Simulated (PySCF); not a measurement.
The aim was a calculation of C5H11Te, charge +1, singlet, geometry from GFN2-xTB (a state made from the parent by changing its charge) (all electrons, no relativity) with PySCF with HF/STO-3G.

The PySCF input:
```python
from pyscf import gto, scf

mol = gto.Mole()
mol.atom = '''
    C     2.45093753    0.67229573    1.04245502
    C     1.93608110    0.09701830   -0.19246417
    Te    0.06500009   -0.37297469   -0.71944426
    C    -1.04164612    0.23310829    1.12377920
    C    -2.33356411   -0.56230883    1.15774630
    C    -1.27071350    1.73218822    1.10996991
    H     1.69689534    0.86154037    1.80178292
    H     2.97924399    1.60418971    0.81177380
    H     3.23072044    0.01826996    1.44768547
    H     2.67756294   -0.12193408   -0.95601338
    H    -0.38908996   -0.06638076    1.94875638
    H    -2.86774093   -0.32669023    2.07703197
    H    -2.98295095   -0.30602703    0.32166933
    H    -2.14559345   -1.63559226    1.14697742
    H    -1.77143295    2.01603025    2.03468681
    H    -0.33926014    2.29277472    1.04495281
    H    -1.91492824    2.02469342    0.28288023
'''
mol.basis = 'sto-3g'
mol.charge = 1
mol.verbose = 4
mol.spin = 2
mol.build()

mf = scf.UHF(mol)
mf.kernel()
```

It wrote (shortened):

```
PySCF version 2.14.0

[INPUT] verbose = 4
[INPUT] num. atoms = 17
[INPUT] num. electrons = 92
[INPUT] charge = 1
[INPUT] spin (= nelec alpha-beta = 2S) = 2
[INPUT] symmetry False subgroup None
[INPUT] Mole.unit = angstrom
[INPUT] Symbol           X                Y                Z      unit          X                Y                Z       unit  Magmom
[INPUT]  1 C      2.450937530000   0.672295730000   1.042455020000 AA    4.631600680118   1.270454804415   1.969954484978 Bohr   0.0
[INPUT]  2 C      1.936081100000   0.097018300000  -0.192464170000 AA    3.658663033947   0.183338016071  -0.363704570092 Bohr   0.0
[INPUT]  3 Te     0.065000090000  -0.372974690000  -0.719444260000 AA    0.122832368172  -0.704820015495  -1.359552613290 Bohr   0.0
[INPUT]  4 C     -1.041646120000   0.233108290000   1.123779200000 AA   -1.968425885516   0.440510825466   2.123634912483 Bohr   0.0
[INPUT]  5 C     -2.333564110000  -0.562308830000   1.157746300000 AA   -4.409797062014  -1.062609686125   2.187823428729 Bohr   0.0
[INPUT]  6 C     -1.270713500000   1.732188220000   1.109969910000 AA   -2.401300497788   3.273361331998   2.097539136408 Bohr   0.0
[INPUT]  7 H      1.696895340000   0.861540370000   1.801782920000 AA    3.206667454651   1.628075344556   3.404876254719 Bohr   0.0
[INPUT]  8 H      2.979243990000   1.604189710000   0.811773800000 AA    5.629955199356   3.031479203745   1.534030157097 Bohr   0.0
[INPUT]  9 H      3.230720440000   0.018269960000   1.447685470000 AA    6.105176816634   0.034525220707   2.735729052812 Bohr   0.0
[INPUT] 10 H      2.677562940000  -0.121934080000  -0.956013380000 AA    5.059860637885  -0.230422016451  -1.806603459620 Bohr   0.0
[INPUT] 11 H     -0.389089960000  -0.066380760000   1.948756380000 AA   -0.735273462218  -0.125441456340   3.682615841699 Bohr   0.0
[INPUT] 12 H     -2.867740930000  -0.326690230000   2.077031970000 AA   -5.419244953906  -0.617355062271   3.925021575266 Bohr   0.0
[INPUT] 13 H     -2.982950950000  -0.306027030000   0.321669330000 AA   -5.636960338511  -0.578307273414   0.607866936372 Bohr   0.0
[INPUT] 14 H     -2.145593450000  -1.635592260000   1.146977420000 AA   -4.054583995161  -3.090821422858   2.167473194860 Bohr   0.0
[INPUT] 15 H     -1.771432950000   2.016030250000   2.034686810000 AA   -3.347523123530   3.809745031338   3.845000820165 Bohr   0.0
[INPUT] 16 H     -0.339260140000   2.292774720000   1.044952810000 AA   -0.641108749582   4.332716286126   1.974674623995 Bohr   0.0
[INPUT] 17 H     -1.914928240000   2.024693420000   0.282880230000 AA   -3.618689921795   3.826116050009   0.534566160754 Bohr   0.0

nuclear repulsion = 567.076633248284
number of shells = 37
number of NR pGTOs = 189
number of NR cGTOs = 63
basis = sto-3g
ecp = {}

******** <class 'pyscf.scf.uhf.UHF'> ********
method = UHF
initial guess = minao
damping factor = 0
level_shift factor = 0
DIIS = <class 'pyscf.scf.diis.CDIIS'>
diis_start_cycle = 1
diis_space = 8
diis_damp = 0
SCF conv_tol = 1e-09
SCF conv_tol_grad = None
SCF max_cycles = 50
direct_scf = True
direct_scf_tol = 1e-13
number electrons alpha = 47  beta = 45
Set gradient conv threshold to 3.16228e-05
init E= -6721.06333588818

cycle= 1 E= -6740.00932131849  delta_E= -18.9  |g|= 0.37  |ddm|= 3.47
cycle= 2 E= -6740.23332127546  delta_E= -0.224  |g|= 0.161  |ddm|=  1.2
cycle= 3 E= -6740.26771764018  delta_E= -0.0344  |g|= 0.0642  |ddm|= 0.329
cycle= 4 E= -6740.28319716678  delta_E= -0.0155  |g|= 0.0409  |ddm|= 0.261
cycle= 5 E= -6740.29316744235  delta_E= -0.00997  |g|= 0.0322  |ddm|= 0.233
cycle= 6 E= -6740.30105931891  delta_E= -0.00789  |g|= 0.0285  |ddm|= 0.219
cycle= 7 E= -6740.31122770428  delta_E= -0.0102  |g|= 0.0197  |ddm|= 0.352
cycle= 8 E= -6740.31662151739  delta_E= -0.00539  |g|= 0.00958  |ddm|= 0.32
cycle= 9 E= -6740.31772449459  delta_E= -0.0011  |g|= 0.00378  |ddm|= 0.163
cycle= 10 E= -6740.31782976824  delta_E= -0.000105  |g|= 0.00161  |ddm|= 0.0568
cycle= 11 E= -6740.31783927283  delta_E= -9.5e-06  |g|= 0.00105  |ddm|= 0.0112
cycle= 12 E= -6740.31784314128  delta_E= -3.87e-06  |g|= 0.000369  |ddm|= 0.0099
cycle= 13 E= -6740.31784361782  delta_E= -4.77e-07  |g|= 0.000152  |ddm|= 0.00237
cycle= 14 E= -6740.31784369827  delta_E= -8.05e-08  |g|= 7.7e-05  |ddm|= 0.00101
cycle= 15 E= -6740.31784371723  delta_E= -1.9e-08  |g|= 2.92e-05  |ddm|= 0.00046
cycle= 16 E= -6740.31784372139  delta_E= -4.17e-09  |g|= 1.46e-05  |ddm|= 0.000221
cycle= 17 E= -6740.31784372249  delta_E= -1.1e-09  |g|= 7.95e-06  |ddm|= 0.000108
cycle= 18 E= -6740.31784372287  delta_E= -3.74e-10  |g|= 3.11e-06  |ddm|= 7.65e-05
Extra cycle  E= -6740.31784372291  delta_E= -3.82e-11  |g|= 2.22e-06  |ddm|= 1.02e-05
converged SCF energy = -6740.31784372291  <S^2> = 2.0259901  2S+1 = 3.017277
```

Problem. What went wrong, and how is it mended?

Solution. The spin was typed as 2, another state of the same parity. The run ends without an error, but with the wrong result: -6740.31784 Eh against -6740.35637 Eh for the correct input (24.18 kcal/mol). Signs: electrons (alpha, beta) 47, 45 in place of 46, 46; <S^2> 2.03 in place of 0.00. Mend: spin=0.
```diff
 mol.charge = 1
-mol.spin = 2
 mol.build()
-mf = scf.UHF(mol)
+mf = scf.RHF(mol)
 mf.kernel()
```
